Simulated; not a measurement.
Values are calculated unless marked as measured or tabulated.
Fm I, 100 electrons, occupied as [Rn] 5f12 7s2. Level of theory: Dirac Kohn-Sham, exchange-only LDA, spin-unpolarised, spherical densities, finite nucleus; open shells fill j = l - 1/2 first; Fermi nuclear charge, rms radius 5.89 fm (estimated from 0.836 A^(1/3) + 0.57 fm) (a radial shooting solver on a logarithmic mesh with Libxc functionals).

X-ray form factor f0, the Fourier transform of the density (f0(0) = 100):

sin(theta)/lambda (1/angstrom)  f0 (electrons)
0.05                                    98.460
0.1                                     94.778
0.15                                    90.264
0.2                                     85.470
0.25                                    80.628
0.3                                     75.925
0.4                                     67.442
0.5                                     60.416
0.6                                     54.655
0.8                                     45.797
1                                       39.257
1.25                                    33.007
1.5                                     27.978
2                                       20.397

Cost: the calculation behind this needed 0.2 s (wall time) on one thread (processor not recorded).
